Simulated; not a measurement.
Results of a calculation; reference values are marked as such.
All-electron atom: Bi+ in [Hg] 6p2 (the NIST ground configuration).

Level of theory: Dirac Kohn-Sham, B86b exchange with PBE correlation, spin-unpolarised, spherical densities, finite nucleus; open shells fill j = l - 1/2 first; Fermi nuclear charge, rms radius 5.5211 fm (a radial shooting solver on a logarithmic mesh with Libxc functionals).

Energy parts (eV):
part                       energy
total                  -587117.27
kinetic                 685777.53
electron-nucleus      -1487229.68
Hartree                 225214.82
exchange-correlation    -10879.93

Orbitals (lengths in bohr, moments of r in powers of bohr; r(max) is where P^2 peaks):
orbital  occ.  eigenvalue (eV)      <r^2>       <r^4>    r(max)  small-component weight
1s1/2       2        -90465.38  0.0003464   3.332e-07  0.009660                1.01e-01
2s1/2       2        -16246.52   0.005189  0.00004749   0.05642                2.32e-02
2p1/2       2        -15617.11   0.003643  0.00002789   0.04119                2.34e-02
2p3/2       4        -13297.35   0.004823  0.00004564   0.04902                2.05e-02
3s1/2       2        -3926.631    0.03361    0.001711    0.1588                7.84e-03
3p1/2       2        -3640.473    0.03049    0.001478    0.1478                7.79e-03
3p3/2       4        -3121.083    0.03680    0.002121    0.1636                6.95e-03
3d3/2       4        -2649.451    0.02802    0.001385    0.1269                6.84e-03
3d5/2       6        -2539.330    0.02972    0.001542    0.1312                6.61e-03
4s1/2       2        -906.6478     0.1606     0.03716    0.3564                2.71e-03
4p1/2       2        -781.8664     0.1625     0.03902    0.3537                2.62e-03
4p3/2       4        -653.8910     0.1933     0.05503    0.3855                2.29e-03
4d3/2       4        -450.2821     0.1999     0.06283    0.3763                2.09e-03
4d5/2       6        -426.3929     0.2105     0.06954    0.3859                2.01e-03
4f5/2       6        -162.2230     0.2291      0.1014    0.3400                1.65e-03
4f7/2       8        -156.7328     0.2355      0.1071    0.3444                1.62e-03
5s1/2       2        -164.2213     0.7755      0.8624    0.7719                7.44e-04
5p1/2       2        -120.9338     0.8838       1.151    0.8072                6.57e-04
5p3/2       4         -96.3070      1.072       1.706    0.8833                5.53e-04
5d3/2       4         -35.8979      1.694       4.821     1.017                3.63e-04
5d5/2       6         -32.9020      1.821       5.613     1.047                3.40e-04
6s1/2       2         -21.3354      5.158       40.41     1.865                1.20e-04
6p1/2       2         -12.5668      7.695       94.56     2.189                7.82e-05
6p3/2       0         -10.3339      9.780       152.5     2.466                6.06e-05

The highest occupied level is 6p1/2 at -12.567 eV. The density falls to 0.001 e/bohr^3 at r = 4.21 bohr.

Timing: the calculation behind this needed 0.21 s of wall time on one thread (processor not recorded).
